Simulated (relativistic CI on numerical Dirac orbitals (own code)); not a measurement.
## Pa⁸⁷⁺: computed level list

Calculated at this level of theory: Dirac-Coulomb-Breit CI, KLI orbitals optimised for each configuration, model QED (radiative potential, 1s self-energy scaled to tabulated hydrogen-like ionisation energies), unscaled Slater integrals (own radial code, finite nucleus).

CI space (outside the closed core 1s2): 2s², 2s2p, 2p², 2p3s, 2p3p, 2s3s, 2s3p, 2s3d, 2s4s, 2s4p, 2s4d, 2s4f, 3s², 3s3p, 3p². Levels of other configurations are missing.

| No. | Configuration | Term | J | E (eV) | % | jj configuration (%) |
| --- | --- | --- | --- | --- | --- | --- |
| 1 | 2s² | ¹S | 0 | 0.0 | 99 | closed (99) |
| 2 | 2s2p | ³P° | 0 | 257.0 | 100 | 2s 2p1/2 (100) |
| 3 | 2s2p | ³P° | 1 | 297.2 | 68 | 2s 2p1/2 (100) |
| 4 | 2p² | ³P | 0 | 703.2 | 67 | 2p1/2^2 (99) |
| 5 | 2s2p | ³P° | 2 | 4167.9 | 100 | 2s 2p3/2 (100) |
| 6 | 2s2p | ¹P° | 1 | 4288.6 | 68 | 2s 2p3/2 (100) |
| 7 | 2p² | ³P | 1 | 4553.4 | 100 | 2p1/2 2p3/2 (100) |
| 8 | 2p² | ¹D | 2 | 4570.0 | 66 | 2p1/2 2p3/2 (100) |
| 9 | 2p² | ³P | 2 | 8485.7 | 66 | 2p3/2^2 (100) |
| 10 | 2p² | ¹S | 0 | 8576.6 | 67 | 2p3/2^2 (100) |
| 11 | 2s3s | ³S | 1 | 18052.2 | 100 | 2s 3s (100) |
| 12 | 2s3s | ¹S | 0 | 18102.6 | 99 | 2s 3s (99) |
| 13 | 2s3p | ³P° | 1 | 18165.6 | 66 | 2s 3p1/2 (99) |
| 14 | 2s3p | ³P° | 0 | 18168.0 | 100 | 2s 3p1/2 (100) |
| 15 | 2p3s | ³P° | 0 | 18361.9 | 100 | 2p1/2 3s (100) |
| 16 | 2p3s | ³P° | 1 | 18365.1 | 66 | 2p1/2 3s (99) |
| 17 | 2p3p | ³D | 1 | 18428.4 | 74 | 2p1/2 3p1/2 (100) |
| 18 | 2p3p | ³P | 0 | 18509.3 | 67 | 2p1/2 3p1/2 (99) |
| 19 | 2s3p | ³P° | 2 | 19327.4 | 100 | 2s 3p3/2 (100) |
| 20 | 2s3p | ¹P° | 1 | 19336.8 | 67 | 2s 3p3/2 (100) |
| 21 | 2s3d | ³D | 1 | 19368.2 | 100 | 2s 3d3/2 (100) |
| 22 | 2s3d | ³D | 2 | 19373.4 | 64 | 2s 3d3/2 (100) |
| 23 | 2p3p | ³D | 2 | 19618.6 | 48 | 2p1/2 3p3/2 (94) |
| 24 | 2p3p | ³P | 1 | 19623.0 | 49 | 2p1/2 3p3/2 (100) |
| 25 | 2s3d | ³D | 3 | 19656.4 | 100 | 2s 3d5/2 (100) |
| 26 | 2s3d | ¹D | 2 | 19681.6 | 60 | 2s 3d5/2 (94) |
| 27 | 2p3s | ³P° | 2 | 22315.0 | 100 | 2p3/2 3s (100) |
| 28 | 2p3s | ¹P° | 1 | 22328.0 | 67 | 2p3/2 3s (100) |
| 29 | 2p3p | ³P | 1 | 22413.9 | 51 | 2p3/2 3p1/2 (100) |
| 30 | 2p3p | ³D | 2 | 22414.0 | 49 | 2p3/2 3p1/2 (100) |
| 31 | 2p3p | ³D | 3 | 23554.3 | 100 | 2p3/2 3p3/2 (100) |
| 32 | 2p3p | ¹P | 1 | 23555.9 | 55 | 2p3/2 3p3/2 (100) |
| 33 | 2p3p | ³P | 2 | 23597.3 | 66 | 2p3/2 3p3/2 (100) |
| 34 | 2p3p | ¹S | 0 | 23635.1 | 67 | 2p3/2 3p3/2 (100) |
| 35 | 2s4s | ³S | 1 | 24163.4 | 100 | 2s 4s (100) |
| 36 | 2s4s | ¹S | 0 | 24182.2 | 100 | 2s 4s (100) |
| 37 | 2s4p | ³P° | 1 | 24207.5 | 67 | 2s 4p1/2 (100) |
| 38 | 2s4p | ³P° | 0 | 24208.0 | 100 | 2s 4p1/2 (100) |
| 39 | 2s4p | ³P° | 2 | 24690.5 | 100 | 2s 4p3/2 (100) |
| 40 | 2s4p | ¹P° | 1 | 24693.6 | 67 | 2s 4p3/2 (100) |
| 41 | 2s4d | ³D | 1 | 24706.6 | 100 | 2s 4d3/2 (100) |
| 42 | 2s4d | ³D | 2 | 24708.7 | 64 | 2s 4d3/2 (100) |
| 43 | 2s4d | ³D | 3 | 24829.8 | 100 | 2s 4d5/2 (100) |
| 44 | 2s4d | ¹D | 2 | 24837.3 | 64 | 2s 4d5/2 (100) |
| 45 | 2s4f | ³F° | 3 | 24839.7 | 58 | 2s 4f5/2 (100) |
| 46 | 2s4f | ³F° | 2 | 24840.5 | 100 | 2s 4f5/2 (100) |
| 47 | 2s4f | ³F° | 4 | 24897.9 | 100 | 2s 4f7/2 (100) |
| 48 | 2s4f | ¹F° | 3 | 24899.8 | 58 | 2s 4f7/2 (100) |

Energies count from the lowest computed level; ° marks odd parity. Filled j subshells are mostly left out of the jj labels.

The mean weight of the leading LS term, summed over parents, in these 48 levels is 79 %, and that of the leading jj configuration (from the same eigenvectors) 100 %, so jj coupling describes them better and the LS labels are nominal.

At this charge energies of transitions that change n are usually good to better than 1 %, and those within a shell (Δn = 0) to a few per cent.

LS names give the leading component of a level, which can be under half, so a name can repeat, a term be missing and a line seem to break the LS rules.

Timing: the run behind this took 0.88 s (wall time) on one thread (processor not recorded).
